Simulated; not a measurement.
Results of a calculation; reference values are marked as such.
Problem. Species: Fr2+. Configuration: [Hg] 6p4 7p1 (not the ground configuration). Code: a radial shooting solver on a logarithmic mesh with Libxc functionals. Model: Dirac Kohn-Sham, PBE, spin-unpolarised, spherical densities, point nucleus; open shells fill j = l - 1/2 first. Some entries of the table are withheld. Estimate them.

orbital  occ.  eigenvalue (hartree)  <r> (bohr)  <r^2> (bohr^2)
1s1/2       2             -3720.232     0.01479       0.0003051
2s1/2       2             -680.4868     0.06144        0.004539
2p1/2       2             -654.8248     0.05011        0.003164
2p3/2       4             -547.8749     0.05967        0.004337
3s1/2       2             -168.3983      0.1598         0.02936
3p1/2       2             -156.7925      0.1506         0.02654
3p3/2       4             -132.5232      0.1679         0.03276
3d3/2       4             -113.8371      0.1453         0.02477
3d5/2       6             -108.7825      0.1505         0.02644
4s1/2       2                   (1)      0.3499          0.1383
4p1/2       2             -36.18884      0.3495             (2)
4p3/2       4             -30.04931      0.3849             (3)
4d3/2       4                   (4)      0.3850          0.1710
4d5/2       6                   (5)      0.3960          0.1806
4f5/2       6              -9.85954      0.3944          0.1839
4f7/2       8              -9.57952      0.4001          0.1891
5s1/2       2              -8.88084      0.7503             (6)
5p1/2       2              -7.00012      0.7891          0.6999
5p3/2       4              -5.68417      0.8714          0.8533
5d3/2       4              -2.97532       1.013           1.171
5d5/2       6              -2.79195       1.045           1.247
6s1/2       2                   (7)       1.717           3.292
6p1/2       2              -1.25824       1.943           4.233
6p3/2       2              -1.06060       2.164           5.253
7p1/2       1              -0.40118       4.608           23.56
7p3/2       0              -0.36541       4.982           27.51

Solution. 
(1) 4s1/2 eigenvalue (hartree): -41.31747
(2) 4p1/2 <r^2> (bohr^2): 0.1391
(3) 4p3/2 <r^2> (bohr^2): 0.1684
(4) 4d3/2 eigenvalue (hartree): -21.79318
(5) 4d5/2 eigenvalue (hartree): -20.65144
(6) 5s1/2 <r^2> (bohr^2): 0.6298
(7) 6s1/2 eigenvalue (hartree): -1.75411

Timing: the run behind this needed 0.22 s of wall time on one thread (processor not recorded).
